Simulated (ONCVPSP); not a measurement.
# PBE ONCV dataset for uranium (U), scalar-relativistic all-electron reference.

uranium, optimised norm-conserving Vanderbilt (ONCV), made with ONCVPSP 4.0.1 (PBE, scalar-relativistic). Core [Xe] 4f14, reference 5d10 5f3 6s2 6p6 6d1 7s1.5 (charge +0.5). Waves: 6s+7s: rc 2.35 bohr, ncon 4, nbas 9, qcut 6.7 1/bohr, 2 projectors; 6p: rc 2.85 bohr, ncon 4, nbas 7, qcut 5.8 1/bohr, 1 projector; 5d+6d: rc 1.55 bohr, ncon 4, nbas 8, qcut 10.3 1/bohr, 3 projectors, debl 3.2 Ha; 5f: rc 1.20 bohr, ncon 5, nbas 9, qcut 9.1 1/bohr, local. Local part: the f channel. Core correction: polynomial model core, fcfact 0.2.

* Cutoffs needed: 182 Ha and 226 Ha (the cutoffs (Ha) at which the residual kinetic energy of the hardest occupied pseudo-wave falls to 1 and 0.1 mHa per electron)
* Ghost test: ghosts flagged at negative energy: s at -63.2 eV, p at -74.9 eV; no localised positive-energy state flagged; a true bound ghost makes a file unfit for plane-wave use
* Configuration tests: 1 of 4 tests not solved or not reliable
* rms error of d²Exc/dni dnj: 2.77 mHa without and 0.94 mHa with the model core

Timing: the ONCVPSP run behind this took 7 s of wall time on one thread (processor not recorded).
